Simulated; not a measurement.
# Worked example: SbCl3 + Si(CH3)(SiH3)Cl → SbCl2 + Si(CH3)(SiH3)Cl2

Species: SbCl3 (antimony trichloride) `[Cl][Sb]([Cl])[Cl]`, singlet; Si(CH3)(SiH3)Cl, doublet; SbCl2 `[Cl][Sb][Cl]`, doublet; Si(CH3)(SiH3)Cl2, singlet. A radical takes Cl: the energy is the difference in strength between the Sb–Cl bond broken and the Si–Cl bond made.

Shapes, held fixed at every level: PBE0-D4/def2-TZVP. Programs: an electronic-structure code. The zero-point and thermal change to 298 K, harmonic and unscaled (PBE0-D4/def2-TZVP), is +1.8 kJ/mol.

At CCSD(T)/def2-TZVPP; 1 Eh = 2625.50 kJ/mol:

| species | energy (Eh) |
| --- | --- |
| SbCl3 | -1618.895347 |
| Si(CH3)(SiH3)Cl | -1079.483501 |
| SbCl2 | -1159.110146 |
| Si(CH3)(SiH3)Cl2 | -1539.320908 |

Work out ΔH(298 K) of the reaction at this level.


1. Products less reactants: (-1159.110146) + (-1539.320908) − [(-1618.895347) + (-1079.483501)] = -0.052206 Eh = -137.1 kJ/mol.
2. With the thermal change: -137.1 + (+1.8) = -135.3 kJ/mol.

Other levels give -146.3 (HF/def2-SVP) to -118.8 kJ/mol (r2SCAN-D4/def2-TZVPP). No measured value is set beside it here. Open shells run unrestricted. For atoms past krypton def2 sets carry core potentials with scalar relativity. Outer-core shells of Sb are correlated, in sets that cover them unevenly.

Run times: 24 timed runs behind this (inputs of 3 to 11 atoms) took 2.2 s to 19 min of wall time each (median 7.8 s), on 2 to 4 threads of Arm Neoverse V2 (where recorded). Some hosts were shared with other jobs. The program was a development build.
